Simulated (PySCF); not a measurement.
Spectrum to structure. Computed with TDDFT CAM-B3LYP/def2-SVPD, vertical, gas phase, core orbitals frozen in the response (PySCF 2.14.0, density-fitted response routines). Geometries: PBE0-D3(BJ)/def2-SVP, one conformer each. Relativistic effects are left out although some hold elements past zinc.

```csv
state,λ (nm),f
S1,194.0,0.013
S2,176.3,0.0027
S3,175.1,0.049
S4,173.8,0.399
S5,169.0,0.026
S6,161.6,0.015
S7,160.4,0.031
S8,159.4,0.075
S9,156.6,0.0035
S10,153.5,0.0041
```

Triplets computed (Tamm–Dancoff): 5.86, 6.23, 6.61, 6.69 eV.

Orbital energies (eV): HOMO-3 -10.42, HOMO-2 -9.83, HOMO-1 -9.39, HOMO -8.88, LUMO 0.71, LUMO+1 0.82, LUMO+2 0.91.

Question: Which structure fits?
A. `C[Si@@H]([GeH3])C1=CC=CS1`
B. `C[Si]([O][GeH2][GeH3])(C)C`
C. `[GeH3][O]c1ccsc1`
D. `C#C[Si@@H]1OCC[C@@H]1F`

Answer: B. Its S1, at 6.39 eV, is the highest among the candidates; the nearest of the others has S1 at 5.76 eV. S1 is HOMO→LUMO+1 (46%), HOMO→LUMO (41%). Löwdin shares by element: HOMO germanium 39%, oxygen 27%, carbon 6% or more (atoms not listed hold the other 28%); LUMO germanium 54%, hydrogen 20% or more (atoms not listed hold the other 27%). At the same level the other candidates give, for their lowest levels:
- `C[Si@@H]([GeH3])c1cccs1`: 225 nm (f 0.187); 217 nm (f 0.087); 194 nm (f 0.002); 192 nm (f 0.001); 187 nm (f 0.011); HOMO -8.20, LUMO 0.20 eV
- `[GeH3][O]c1ccsc1`: 232 nm (f 0.085); 230 nm (f 0.000); 215 nm (f 0.003); 207 nm (f 0.000); 206 nm (f 0.097); T1 3.69 eV; HOMO -7.51, LUMO 0.64 eV
- `C#C[Si@@H]1OCC[C@@H]1F`: 215 nm (f 0.002); 203 nm (f 0.004); 199 nm (f 0.003); 178 nm (f 0.035); 169 nm (f 0.055); T1 4.81 eV; HOMO -9.32, LUMO 0.49 eV

The values belong to the conformer `[CH3:1][Si:2]([CH3:3])([CH3:4])[O:5][GeH2:6][GeH3:7]`: C1–Si2–O5–Ge6 41°, Si2–O5–Ge6–Ge7 47°.

Without π bonds the low states are Rydberg-like; a valence basis with one diffuse set may place them up to an eV too high.

Timing: 4 timed runs behind this (TDDFT CAM-B3LYP/def2-SVPD; inputs of 13 to 21 atoms) needed 2.2 to 8.8 min of wall time each, on one thread of Arm Neoverse V2 (where recorded). Some hosts were shared with other jobs, which can slow a run.
